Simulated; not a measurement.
Species: Pu37+. Configuration: [Kr] 4d10 4f11. Method: Dirac Kohn-Sham, PBE, spin-unpolarised, spherical densities, finite nucleus; open shells fill j = l - 1/2 first; Fermi nuclear charge, rms radius 5.8948 fm; computed with a radial shooting solver on a logarithmic mesh with Libxc functionals.

Normalised radial functions P(r) = r R(r) (large component), r in bohr:

| r | 4p3/2 | 4d3/2 | 4f5/2 |
|---|---|---|---|
| 0.001247 | 0.0104 | 0.0003 | 0.0000 |
| 0.001585 | 0.0160 | 0.0005 | 0.0000 |
| 0.002015 | 0.0246 | 0.0009 | 0.0000 |
| 0.002562 | 0.0376 | 0.0015 | 0.0000 |
| 0.003283 | 0.0578 | 0.0026 | 0.0000 |
| 0.004173 | 0.0869 | 0.0045 | 0.0000 |
| 0.005305 | 0.1291 | 0.0079 | 0.0001 |
| 0.006744 | 0.1887 | 0.0138 | 0.0001 |
| 0.008642 | 0.2736 | 0.0248 | 0.0003 |
| 0.01099 | 0.3817 | 0.0433 | 0.0008 |
| 0.01397 | 0.5141 | 0.0751 | 0.0018 |
| 0.01775 | 0.6610 | 0.1281 | 0.0041 |
| 0.02257 | 0.7967 | 0.2135 | 0.0091 |
| 0.02892 | 0.8754 | 0.3493 | 0.0205 |
| 0.03677 | 0.8222 | 0.5365 | 0.0437 |
| 0.04674 | 0.5702 | 0.7736 | 0.0900 |
| 0.05942 | 0.0895 | 1.0236 | 0.1772 |
| 0.07614 | -0.5629 | 1.2021 | 0.3360 |
| 0.0968 | -1.1010 | 1.1564 | 0.5818 |
| 0.1231 | -1.1983 | 0.7564 | 0.9260 |
| 0.1564 | -0.6123 | -0.0264 | 1.3323 |
| 0.1989 | 0.5186 | -0.9997 | 1.7014 |
| 0.2548 | 1.6447 | -1.7869 | 1.8901 |
| 0.324 | 2.0448 | -1.9662 | 1.7676 |
| 0.4118 | 1.6377 | -1.5454 | 1.3565 |
| 0.5236 | 0.8812 | -0.8661 | 0.8166 |
| 0.6709 | 0.2935 | -0.3163 | 0.3494 |
| 0.8529 | 0.0593 | -0.0733 | 0.1020 |
| 1.084 | 0.0062 | -0.0093 | 0.0176 |

4p3/2: eigenvalue -2267.7 eV, 2 radial nodes at r = 0.0616, 0.180 bohr, <r> = 0.333 bohr, 90 % of the charge inside 0.479 bohr. 4d3/2: eigenvalue -2007.0 eV, 1 radial node at r = 0.155 bohr, <r> = 0.325 bohr, 90 % of the charge inside 0.479 bohr. 4f5/2: eigenvalue -1617.2 eV, 0 radial nodes, <r> = 0.313 bohr, 90 % of the charge inside 0.474 bohr.

Timing: the run behind this took 0.12 s on one thread (processor not recorded).
